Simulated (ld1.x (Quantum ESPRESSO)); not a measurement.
beryllium: excitation energies, all-electron against ultrasoft

```
Element                 : beryllium (Be)
Generator               : ld1.x (Quantum ESPRESSO) 7.5
Type                    : ultrasoft
Functional              : PBE
Relativity              : scalar-relativistic
Frozen core             : [He]
Valence charge          : 2
Reference configuration : 2s2 2p0
Partial waves           : 2s (bound): rcut 1.95, rcutus 2.30 bohr; 2s channel at 5.39 Ry: rcut 1.95, rcutus 2.30 bohr; 2p (bound, empty): rcut 3.15, rcutus 3.80 bohr; 2p channel at 2.6 Ry: rcut 3.15, rcutus 3.80 bohr
Local potential         : all-electron potential smoothed inside 2.35 bohr (lloc = -1)
Core correction         : none
Augmentation charge     : PSQ, inside the norm-conserving radii
```

Energies are relative to the spin-unpolarised reference configuration 2s2 2p0; without spin polarisation the order of configurations can differ from experiment.

```csv
valence configuration,charge,ΔE all-electron (eV),error AE − PS (meV)
2s1 2p0,+1,9.551,+10
2s1.5 2p0,+0.5,3.761,+1.6
2s1 2p1,0,3.612,+344
2s0 2p1,+1,13.460,+1160
2s0 2p2,0,7.251,+1199
```

Run time: the calculation behind this took 0.71 s (wall time) on one thread (processor not recorded).
